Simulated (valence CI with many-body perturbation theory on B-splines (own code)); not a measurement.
Values are calculated unless marked as measured or tabulated.
Fr XXXIX: magnetic and hyperfine properties of the levels

Method: valence CI with perturbative core correlation (CI+MBPT): three valence electrons over a frozen Dirac-Fock core [Kr] 4d10, radial functions for each j: 8 s, 8 p, 9 d, 9 f, 6 g, 3 h, 2 i, with the one-electron correlation potential Σ1 (screened to all orders), the two-electron term Σ2, the three-electron term Σ3, Breit, model QED; selected single and double excitations, second order for the rest (own B-spline code, finite nucleus).

The last digits are not significant, and no measured levels were compared; by estimate large intervals hold to a few tenths of a per cent, small ones and those within an open d or f shell to about a per cent. Core correlation moves these levels by up to 7400 cm⁻¹, and in measured spectra 5 to 20 % of such shifts remained as error; rates that hang on mixing are uncertain with them. The list stops below the first excitations out of the core. Only levels of the ground parity were solved; by the run's estimate the other parity begins above the list, which can be wrong where configurations are misplaced.

A/g_I is the dipole constant over the nuclear g factor μ/I (μ in nuclear magnetons, uniformly magnetised nucleus), B/Q the quadrupole constant per barn. Both hold the static response of the core; the bare values leave it out. Large factors of s and p1/2 electrons are usually good to 5 to 10 %; those of open d and f shells near neutrality can be off by tens of per cent, and small factors of p3/2, d and f electrons come from cancelling terms and can be off by a factor of two or in sign, in half-filled shells by more. B is blank for J = 1/2, where it vanishes, and for nearly pure S terms. Energies count from the lowest level.

Levels are named by their leading jj configuration (3d3/2^4 stands for four electrons in 3d with j = 3/2), which in mixed levels can hold well under half, so a name can repeat and another be missing. Letters in brackets count levels of one name in rising energy.

```tsv
Level	E (cm⁻¹)	g	A/g_I (MHz)	A/g_I bare	B/Q (MHz/b)	B/Q bare
(4f5/2^3) J=9/2	0	0.792	9750	9480	1820	1680
(4f5/2^3) J=3/2	51044	0.752	10100	9690	-944	-865
(4f5/2^2 4f7/2) J=11/2 [a]	70184	0.973	7230	7320	3460	3130
(4f5/2^3) J=5/2	81220	0.781	9650	9320	1810	1670
(4f5/2^2 4f7/2) J=9/2 [a]	99667	1.001	7200	7390	-3510	-3230
(4f5/2^2 4f7/2) J=13/2	109940	1.039	6650	6910	8230	7450
(4f5/2^2 4f7/2) J=5/2 [a]	116890	0.959	7100	7120	-6840	-6270
(4f5/2^2 4f7/2) J=3/2 [a]	118460	1.356	2480	3410	-3090	-2880
(4f5/2^2 4f7/2) J=7/2 [a]	119760	1.008	7000	7190	-7450	-6830
(4f5/2^2 4f7/2) J=15/2	135670	1.070	6480	6830	14200	12900
(4f5/2^2 4f7/2) J=7/2 [b]	139810	1.057	5820	6060	3970	3590
(4f5/2^2 4f7/2) J=1/2	158750	0.283	20100	19100		
(4f5/2^2 4f7/2) J=11/2 [b]	159040	1.066	6130	6430	4940	4390
(4f5/2^2 4f7/2) J=3/2 [b]	159770	1.075	6460	6820	2180	2040
(4f5/2^2 4f7/2) J=5/2 [b]	161310	1.132	5670	6150	6230	5730
(4f5/2^2 4f7/2) J=9/2 [b]	167230	1.132	5220	5650	4570	4100
(4f5/2 4f7/2^2) J=13/2 [a]	169250	1.006	6340	6460	9800	8930
(4f5/2 4f7/2^2) J=9/2 [a]	191950	1.073	6090	6410	-4130	-3740
(4f5/2 4f7/2^2) J=15/2	195910	1.063	5880	6150	14500	13100
(4f5/2 4f7/2^2) J=7/2 [a]	196610	1.054	5640	5850	-6790	-6200
(4f5/2 4f7/2^2) J=11/2 [a]	200860	1.063	5590	5830	2980	2650
(4f5/2 4f7/2^2) J=3/2 [a]	207400	1.234	2490	3000	-1080	-955
(4f5/2 4f7/2^2) J=5/2 [a]	220950	1.179	4210	4710	-7440	-6800
(4f5/2 4f7/2^2) J=9/2 [b]	228240	1.044	5610	5790	5920	5400
(4f5/2 4f7/2^2) J=11/2 [b]	232510	1.115	5490	5900	1790	1600
(4f5/2 4f7/2^2) J=7/2 [b]	232600	1.344	2680	3590	12200	11100
(4f5/2 4f7/2^2) J=1/2	234920	0.370	16600	15600		
(4f5/2 4f7/2^2) J=13/2 [b]	242000	1.057	6140	6420	9000	8240
(4f5/2 4f7/2^2) J=17/2	248200	1.054	6040	6290	24400	22200
(4f5/2 4f7/2^2) J=3/2 [b]	248580	1.010	6800	6960	6300	5710
(4f5/2 4f7/2^2) J=5/2 [b]	260700	1.002	7480	7700	-345	-274
(4f7/2^3) J=15/2	273020	1.060	5260	5450	13800	12600
(4f7/2^3) J=9/2	276720	1.123	4910	5290	-2980	-2710
(4f5/2^2 4f7/2) J=7/2 [c]	296980	1.029	4770	4810	18600	17000
(4f5/2 4f7/2^2) J=7/2 [c]	302980	1.081	6300	6670	3700	3370
(4f5/2 4f7/2^2) J=9/2 [c]	308500	1.072	5890	6190	3650	3380
(4f7/2^3) J=3/2	309430	1.076	5050	5270	-7690	-6970
(4f7/2^3) J=11/2	310700	1.100	4980	5280	2800	2570
(4f7/2^3) J=5/2	329790	1.122	5610	6050	11300	10300
(4f5/2 4f7/2^2) J=5/2 [c]	411130	0.875	8180	8030	17000	15400
```

The run behind this took 1.8 min of wall time on one thread of Arm Neoverse V1. The host was shared, so the time is rough.
